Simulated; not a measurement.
Base molecule (SMILES): [O]=[Y][F]. Structures are relaxed separately at B3LYP-D3(BJ)/def2-TZVP. Cores are frozen in the correlated levels unless marked. UHF or UKS for open shells. No spin-orbit coupling. The frozen core is the preceding noble-gas configuration, with the filled d and f shells of earlier blocks. In def2 rows, elements after Kr have scalar-relativistic effective core potentials. CBS marks a two-point X^-3 extrapolation of the correlation energy; Hartree-Fock from the larger set. [CCSD(T)-MP2]/basis is that difference in the basis named. Vertical energies are electronic, to the SCF solution reached for that spin.

Levels, all with the program: PBE/def2-TZVPD, and a column headed coupled cluster (CCSD(T) or an MP2 limit with a CCSD(T) correction), which has limits of its own: vertical ionisation energy to the doublet at RI-MP2/CBS(def2-TZVPPD,def2-QZVPPD)+[CCSD(T)-MP2]/def2-TZVPPD; vertical triplet energy at RI-MP2/CBS(def2-TZVPPD,def2-QZVPPD)+[CCSD(T)-MP2]/def2-TZVPPD.

```tsv
property of the base	coupled cluster	PBE
vertical ionisation energy to the doublet (eV)	8.99	9.14
vertical triplet energy (eV)	2.88	2.80
```

Question: What happens with F replaced by Br, giving [O]=[Y][Br]? Give the coupled-cluster values, and the shifts at both levels.

Answer: vertical ionisation energy to the doublet 9.38 eV (+0.39; PBE -0.24); vertical triplet energy 3.23 eV (+0.35; PBE +0.02).

Question: What happens with F replaced by Cl, giving [O]=[Y][Cl]? Give the coupled-cluster values, and the shifts at both levels.

Answer: vertical ionisation energy to the doublet 9.35 eV (+0.36; PBE -0.06); vertical triplet energy 3.16 eV (+0.28; PBE +0.08).
